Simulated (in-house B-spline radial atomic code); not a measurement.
## Lv+: [Xe] 4f14 5d10 5f14 6s1 6p6 6d10 7s2 7p4 (with a hole in an inner shell)

All numbers are computed (Dirac-Hartree-Fock, average of configuration; Fermi nucleus of rms radius 6.12259 fm) with an all-electron radial atomic-structure program (B-spline basis), not measured.

Z_r = [3n² - l(l+1)]/(2<r>); Z_e = n√(-2ε); the last column is Slater's effective charge. Values are occupation-weighted means over j. An effective charge above Z reflects the relativistic contraction of the inner shells.

```tsv
shell	electrons	ε (eV)	<r> (bohr)	Z_r	Z_e	Slater
1s	2	-212140	0.009152	163.90	124.87	115.70
2s	2	-44153	0.03748	160.10	113.93	111.85
2p	6	-34224	0.03812	131.18	100.31	111.85
3s	2	-12068	0.1	134.99	89.35	104.75
3p	6	-9365.3	0.1088	114.91	78.71	104.75
3d	10	-7122.7	0.1038	101.19	68.64	94.85
4s	2	-3590.1	0.2149	111.70	64.98	88.25
4p	6	-2692.9	0.2396	95.98	56.27	88.25
4d	10	-1872.9	0.2526	83.13	46.93	76.85
4f	14	-1246.4	0.2394	75.20	38.28	65.45
5s	2	-1008.8	0.4252	88.19	43.05	58.35
5p	6	-701.38	0.4859	75.12	35.90	58.35
5d	10	-403.1	0.5538	62.30	27.22	44.85
6s	1	-230.44	0.8527	63.32	24.69	26.70
5f	14	-159.97	0.6397	49.24	17.14	33.45
6p	6	-133.86	1.035	51.21	18.82	26.70
6d	10	-46.412	1.368	37.27	11.08	13.85
7s	2	-37.89	1.917	38.34	11.68	7.80
7p	4	-18.067	2.668	27.17	8.07	7.80
```

The least bound orbital is 7p3/2 at -14.8 eV, and it is also the most diffuse (<r> = 2.912 bohr). The part-filled 6s shell lies below the filled 7s shell in orbital energy.

Spin-orbit splittings of the orbital energies (j = l + 1/2 above j = l - 1/2 when positive): 2p 13320 eV, 3p 3263 eV, 3d 527.5 eV, 4p 948.8 eV, 4d 147.5 eV, 4f 43.37 eV, 5p 277 eV, 5d 39.08 eV, 5f 8.882 eV, 6p 66.32 eV, 6d 6.2 eV, 7p 9.801 eV.

The run behind this took 2.2 s of wall time on one thread (processor not recorded).
